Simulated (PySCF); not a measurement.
These 2 structures share the formula C5H10Si. Computed with PBE0-D3(BJ)/def2-SVP geometry optimisation, gas phase in PySCF. Energies are electronic, without zero-point or thermal terms, for one conformer each. No frequencies were run at this level. Point groups hold within 0.08 Å.

Question: Order them by energy at this level, lowest first, and give relative energies in kcal/mol.
A. `[CH2:1]=[CH:2][CH:3]1[CH2:4][SiH2:5][CH2:6]1` with C1–C2–C3–C4 125°, C2–C3–C4–Si5 98°, C3–C4–Si5–C6 16°, C4–Si5–C6–C3 -16°, C2–C3–C6–Si5 -98°
B. Si(CCH)Me3, `C#C[Si](C)(C)C`

Answer: B (0.0), A (10.5).

```csv
SMILES,E (Eh),E rel (kcal/mol),dipole (D),point group,"A, B, C (MHz)"
C#C[Si](C)(C)C,-485.42907,0.0,0.45,near C3v,"3121, 1940, 1938"
C=CC1C[SiH2]C1,-485.41229,10.5,0.45,Cs,"6369, 1759, 1663"
```

Q: How do the relative energies change in single points at B3LYP/pcSseg-1 (no added dispersion term) on the same geometries?

A: 
| SMILES | PBE0-D3(BJ)/def2-SVP (kcal/mol) | B3LYP/pcSseg-1 (kcal/mol) | shift |
| --- | --- | --- | --- |
| C#C[Si](C)(C)C | 0.0 | 0.0 | 0.0 |
| C=CC1C[SiH2]C1 | 10.5 | 21.0 | +10.5 |

Each column counts from its own lowest isomer. The order is unchanged; the largest shift is 10.5 kcal/mol.

Wall-clock times with 16 atoms in the input: B3LYP/pcSseg-1 NMR shielding (2 runs), 16 to 39 s each; PBE0-D3(BJ)/def2-SVP geometry optimisation (2 runs), 93 s to 2.1 min each. They ran on one thread of Intel Xeon at 2.5 GHz (where recorded). The times give a sense of scale, and aren't a controlled comparison. Some hosts were shared with other jobs, which can slow a run.
